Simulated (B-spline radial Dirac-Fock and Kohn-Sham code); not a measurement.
# X-ray scattering factor of U⁴⁵⁺

System: the U⁴⁵⁺ ion, configuration 1s2 2s2 2p6 3s2 3p6 3d10 4s2 4p6 4d10 4f1.

Level of theory: Dirac-Fock densities; a radial B-spline solver. f₀ is the Fourier transform of the spherical electron density, S the Waller-Hartree incoherent function, and s = sin θ/λ.

```
s (Å⁻¹)      f₀       S
      0  47.000   0.000
   0.07  46.905   0.076
   0.08  46.876   0.099
    0.1  46.807   0.154
   0.12  46.723   0.221
   0.15  46.568   0.345
   0.19  46.310   0.549
   0.23  45.994   0.798
   0.28  45.520   1.167
   0.34  44.844   1.689
   0.42  43.772   2.503
   0.52  42.193   3.672
   0.64  40.022   5.227
   0.78  37.231   7.150
   0.95  33.688   9.502
   1.17  29.230  12.415
   1.44  24.466  15.700
   1.76  20.200  19.210
   2.16  16.745  23.048
   2.65  14.136  26.844
   3.24  11.719  30.228
   3.98   9.008  33.307
   4.88   6.626  36.092
```

f₀ starts at the number of electrons, 47, and has fallen to half at s ≈ 1.51 Å⁻¹. The sum of ⟨r²⟩ over the electrons is 2.625 bohr².

Values without a named source are computed, but for edge energies of neutral atoms, which are taken from tables.
